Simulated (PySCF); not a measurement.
Predicted microwave data (PBE0-D3(BJ)/def2-SVP geometry optimisation, gas phase in PySCF 2.14.0) for one isomer of C4H9B:

```
Rotational constants : A = 19060, B = 2181, C = 2138 MHz
Dipole components    : |μa| = 0.22 D, |μb| = 0.37 D, |μc| = 0.10 D
Inertial defect      : -21.92 u·Å²
κ                    : -0.99
```

Question: Which structure is it? (One computed conformer of each.)
A. `[CH2:1]=[C:2]([CH3:3])[BH:4][CH3:5]` with C1–C2–B4–C5 180°
B. `[BH2:1][C:2](=[CH2:3])[CH2:4][CH3:5]` with B1–C2–C4–C5 -70°
C. `B/C(C)=C\C`
D. `[BH2:1][CH2:2][CH2:3][CH:4]=[CH2:5]` with H–B1–C2–C3 179° and -1°, B1–C2–C3–C4 180°, C2–C3–C4–C5 119°

Answer: D. It is BCCC=C, a near-prolate asymmetric top, point group C1. The candidates at the same level (rigid rotor, commonest isotopes):

```csv
SMILES,A (MHz),B (MHz),C (MHz),μa (D),μb (D),μc (D),Δ (u·Å²),point group,rotor
B/C(C)=C\C,8385,3591,2595,0.85,1.29,0.00,-6.25,Cs,asymmetric top
C=C(C)BC,8070,3493,2513,0.29,0.61,0.07,-6.21,–,asymmetric top
BC(=C)CC,7607,3755,2896,0.34,1.15,0.01,-26.52,C1,asymmetric top
BCCC=C,19060,2181,2138,0.22,0.37,0.10,-21.92,C1,near-prolate asymmetric top
```

`BC(=C)CC` has B 72 % too high; `B/C(C)=C\C` has B 65 % too high; `C=C(C)BC` has B 60 % too high. No structure here is proved a minimum.

Run times: 4 timed runs behind this (PBE0-D3(BJ)/def2-SVP geometry optimisation; inputs of 14 atoms) took 20 to 66 s of wall time each, on one thread of Arm Neoverse V1 or Arm Neoverse V2. The hosts were shared with other jobs.
